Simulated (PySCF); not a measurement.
Point-charge models of `[SiH2]1[Si@@H](C(F)(F)F)CCC1` against its computed dipole.

Coordinates (GFN2-xTB, Å) and charges (e) from the PBE0/pcSseg-1 density (PySCF):

```
atom       x       y       z  Mulliken      IAO  Hirshfeld  ESP-fitted
  F1  -3.328   1.332   0.505   -0.2786  -0.2889    -0.1124     -0.1841
  C2  -2.545   0.499  -0.214   +0.5386  +0.5646    +0.1643     +0.4181
  F3  -3.333  -0.534  -0.571   -0.2745  -0.2839    -0.1054     -0.1831
  F4  -2.256   1.159  -1.358   -0.2851  -0.2928    -0.1097     -0.1856
 Si5  -0.943  -0.035   0.763   +0.4426  +0.5534    +0.2520     +0.0387
  C6  -0.042  -1.320  -0.328   -0.5082  -0.5289    -0.1578     -0.1085
  C7   1.464  -1.121  -0.137   -0.2566  -0.2412    -0.0672     +0.0572
  C8   1.873   0.335  -0.378   -0.5083  -0.5238    -0.1541     -0.2127
 Si9   0.793   1.500   0.697   +0.3605  +0.4439    +0.2531     +0.2770
 H10  -1.531  -0.637   1.967   -0.0274  -0.0888    -0.0667     -0.0160
 H11  -0.310  -2.349  -0.090   +0.1532  +0.1551    +0.0431     +0.0394
 H12  -0.291  -1.167  -1.381   +0.1525  +0.1504    +0.0401     +0.0574
 H13   2.014  -1.776  -0.817   +0.1335  +0.1429    +0.0419     -0.0020
 H14   1.734  -1.409   0.882   +0.1298  +0.1261    +0.0363     +0.0266
 H15   1.729   0.570  -1.435   +0.1487  +0.1465    +0.0404     +0.0724
 H16   2.937   0.454  -0.177   +0.1513  +0.1526    +0.0418     +0.0572
 H17   0.606   2.801   0.052   -0.0302  -0.0862    -0.0646     -0.0735
 H18   1.422   1.705   2.008   -0.0416  -0.1011    -0.0754     -0.0786
```

Question: Form Σ q r in debye for every column and set it beside the full dipole.

Answer: The full density gives (2.95, -0.88, 0.64) D, 3.14 D in size; dipole vectors point from the negative to the positive end.

```csv
scheme,μx,μy,μz,size (D),share of the full size (%),angle to the full dipole (°)
Mulliken,3.58,0.41,3.23,4.84,154,36
IAO,3.39,-0.13,2.80,4.40,140,31
Hirshfeld,1.96,-0.17,0.93,2.17,69,18
ESP-fitted,3.00,-0.90,0.67,3.21,102,0
```

Question: Which set comes closest?

Answer: Length of the difference vector: ESP-fitted 0.07 D, Hirshfeld 1.26 D, IAO 2.33 D, Mulliken 2.97 D. Closest: ESP-fitted. ESP charges are fitted to the potential around the molecule, whose slowest-falling term is the dipole's. 

Question: What is left for the Hirshfeld atoms' own dipoles?

Answer: The Hirshfeld atoms' densities add up to the full density, so μ = Σ q r + Σ (atomic dipoles). The atomic dipoles sum to (2.95, -0.88, 0.64) − (1.96, -0.17, 0.93) = (0.99, -0.71, -0.29) D, 1.26 D in size.

Question: With the origin at the mean of the coordinates, (0.000, 0.000, -0.001) Å, which are the largest single terms, by size, of the IAO dipole along the direction of the full one?

Answer: C2 -6.97, F1 +4.71, F3 +4.22, C8 -3.99, F4 +3.82 D; all 18 atoms together +3.78 D. The single terms depend on the origin, their sum doesn't.

Question: Give the size of the full dipole in other units.

Answer: 3.14 D = 1.237 au = 0.655 e·Å = 10.49 × 10⁻³⁰ C·m.

One conformer (not necessarily the lowest) at the GFN2-xTB geometry, without solvent, vibrations or thermal averaging.

The run behind these numbers computed NMR shieldings as well. Time: 2.0 min wall, 1.7 min CPU; peak memory 0.88 GiB. Hardware: one thread, Intel Xeon at 2.50 GHz (x86_64), shared host with 64 logical CPUs at a one-minute load of 63.
